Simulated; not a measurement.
cis-PdMe2(SMe2)2 (C6H18PdS2), 27 atoms. Hardware: 4 threads of Arm Neoverse V1 on a shared host.

In the def2 sets Pd takes a core potential; there is no spin–orbit coupling. Correlated methods freeze 16 core orbitals; core or outer-core shells of Pd are correlated, in sets that lack core-valence functions.

How many basis functions does each of these runs have, and roughly what does it cost? PBE-D4/def2-SVP, charge 0 triplet, relaxation, 51 steps; HF/STO-3G, charge 0 triplet, energy, from earlier orbitals; RPA@PBE/def2-SVP, charge 0 singlet, energy, from earlier orbitals; PBE0-D4/def2-TZVP, charge -1 doublet at the geometry of the charge 0 singlet, energy; PBE-D4/def2-TZVP, charge 0 singlet, energy and forces, from earlier orbitals; LDA (SPW92)/def2-TZVP, charge 0 singlet, energy, from earlier orbitals; PBE-D4/def2-SVP, charge 0 singlet, relaxation, 20 steps; PBE0-D4/def2-SVP, charge 0 singlet, energy, from earlier orbitals; PBE-D4/def2-SVP, charge 0 singlet, energy, from earlier orbitals; PBE0-D4/def2-TZVP, charge 0 singlet, energy, from earlier orbitals; CAM-B3LYP-D4/def2-TZVP, charge 0 singlet, energy and forces, from earlier orbitals; HF/STO-3G, charge 0 singlet, energy, from earlier orbitals.

Other jobs shared the machine, so times can vary by a factor of up to 3. A dash marks memory too small to be measured apart from the calling script's.

```
                                                                                 run  functions  fitting or Cholesky vectors  wall time  peak host memory (GiB)
                          HF/STO-3G, charge 0 singlet, energy, from earlier orbitals         93                         1235      2.8 s                       –
                    PBE-D4/def2-SVP, charge 0 singlet, energy, from earlier orbitals        241                         2686      5.5 s                       –
              LDA (SPW92)/def2-TZVP, charge 0 singlet, energy, from earlier orbitals        408                         2753        6 s                    0.98
                          HF/STO-3G, charge 0 triplet, energy, from earlier orbitals         93                         1232      8.5 s                       –
                   PBE0-D4/def2-SVP, charge 0 singlet, energy, from earlier orbitals        241                         2753      9.5 s                     1.3
        PBE-D4/def2-TZVP, charge 0 singlet, energy and forces, from earlier orbitals        408                         2753       13 s                    0.99
                   RPA@PBE/def2-SVP, charge 0 singlet, energy, from earlier orbitals        241                         2474       18 s                    0.96
                  PBE0-D4/def2-TZVP, charge 0 singlet, energy, from earlier orbitals        408                         2819       21 s                     2.5
  CAM-B3LYP-D4/def2-TZVP, charge 0 singlet, energy and forces, from earlier orbitals        408                         2773       35 s                     2.9
                             PBE-D4/def2-SVP, charge 0 singlet, relaxation, 20 steps        241                         2686       89 s                       –
PBE0-D4/def2-TZVP, charge -1 doublet at the geometry of the charge 0 singlet, energy        408                         2819      100 s                     2.8
                             PBE-D4/def2-SVP, charge 0 triplet, relaxation, 51 steps        241                         2686    6.1 min                       –
```
